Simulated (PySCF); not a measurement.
# Do core-level shifts follow atomic charges?

Species: C6H9FO2.
Numbering: `[CH3:1][O:2][C@@H:3]1[CH:4]=[CH:5][O:6][CH2:7][C@H:8]1[F:9]`

Binding energies: delta-SCF UKS SCAN, pcX-2 on the ionised atom, pcseg-1 elsewhere, spin-free X2C in PySCF 2.14.0. Charges: PBE0/pcSseg-1 ground-state density, for the ionised atom.

| atom | environment | C 1s (eV) | Mulliken (e) | IAO (e) | Hirshfeld (e) | ESP (e) |
| --- | --- | --- | --- | --- | --- | --- |
| C4 | alkene CH carbon | 290.14 | -0.249 | -0.260 | -0.098 | -0.754 |
| C1 | methoxy carbon | 292.09 | -0.033 | -0.199 | -0.044 | -0.155 |
| C5 | vinylic carbon bearing oxygen | 292.10 | +0.206 | +0.051 | +0.026 | +0.218 |
| C3 | sp3 carbon bound to oxygen | 292.37 | +0.092 | +0.075 | +0.027 | +0.647 |
| C7 | sp3 carbon bound to oxygen | 292.68 | +0.098 | -0.072 | +0.001 | +0.062 |
| C8 | sp3 C–F carbon | 293.07 | +0.139 | +0.147 | +0.048 | +0.055 |

Task: Give the correlation coefficient and slope of binding energy on charge for each scheme.

Result: Hirshfeld: r = 0.88, slope 16.3 eV per e; Mulliken: r = 0.86, slope 5.4 eV per e; IAO: r = 0.76, slope 4.8 eV per e; ESP: r = 0.74, slope 1.6 eV per e. On 6 points no scheme stands out.

Task: The point-charge model writes a binding energy as kq + V + constant, with V the potential of the other atoms' charges at the site. What does it give with the ESP charges?

Result: V = Σ 14.40 eV Å × q/r over all other atoms: +9.40 eV at C4, +1.61 eV at C1, -4.98 eV at C5, -8.50 eV at C3, -0.27 eV at C7, +0.79 eV at C8. Fitting binding energy − V to q gives k = 14.7 eV per e and leaves an rms residual of 0.87 eV, against 0.62 eV for the fit on q alone. The model has no term for differences in relaxation between sites.

Isolated species at its PBE0-D3(BJ)/def2-SVP geometry (one conformer only).

Timing: of two timed runs behind this (inputs of 18 atoms), the shorter needed 82 s of wall time and the longer 7 min, on one thread of Intel Xeon at 2.5 GHz. Among them: PBE0/pcSseg-1 NMR shielding, 82 s. The hosts were shared with other jobs, which can slow a run.
